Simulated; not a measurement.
B₂FH₅Si, SMILES `BB[SiH2]F`. Total charge 0; spin multiplicity 1.

```xyz
9

B     0.9428    1.4406    0.4279
B    -0.4056    0.5564    0.4181
Si   -0.5147   -1.2399   -0.4657
F     0.8648   -1.6958   -1.1535
H     1.7709    1.3234    1.2886
H     1.1980    2.2155   -0.4523
H    -1.4375    0.8937    0.9307
H    -0.8678   -2.2784    0.5405
H    -1.5508   -1.2156   -1.5343
```

List the harmonic frequencies (cm⁻¹, unscaled) at PBE0-D4/def2-TZVP. (Best estimate.)

The program gave: 90, 95, 266, 303, 347, 543, 551, 678, 755, 819, 850, 896, 923, 954, 1001, 1155, 2206, 2212, 2563, 2601, 2630.

Is this a minimum?

Yes, all 21 modes are real.

Give the ideal-gas thermochemistry at 298.15 K and 1 bar (rigid rotor, harmonic oscillator; point group Cs, symmetry number 1).

Zero-point energy 134.2 kJ/mol; H(298) − E = 153.8 kJ/mol; entropy 327.9 J/(mol·K), of which translation 162.5, rotation 106.9, vibration 58.5; G(298) − E = 56.0 kJ/mol. Modes under 100 cm⁻¹ are hindered rotations or soft bends, so the harmonic entropy is rough.

And at 400, 500, 600, 800 and 1000 K?


```tsv
T (K)	H − E (kJ/mol)	S (J/mol/K)	G − E (kJ/mol)
400	165.0	360.1	21.0
500	177.7	388.3	-16.5
600	191.6	413.6	-56.6
800	222.1	457.4	-143.8
1000	255.4	494.5	-239.1
```

Rotational constants (cm⁻¹)?

0.3422, 0.1194, 0.09349.

Wall-clock times of runs on this molecule (9 atoms): PBE0-D4/def2-TZVP relaxation, 35 s; PBE0-D4/def2-TZVP vibrational analysis, 1.8 min. They ran on 2 threads of Arm Neoverse V1. The hosts were shared with other jobs. The program was a development build.
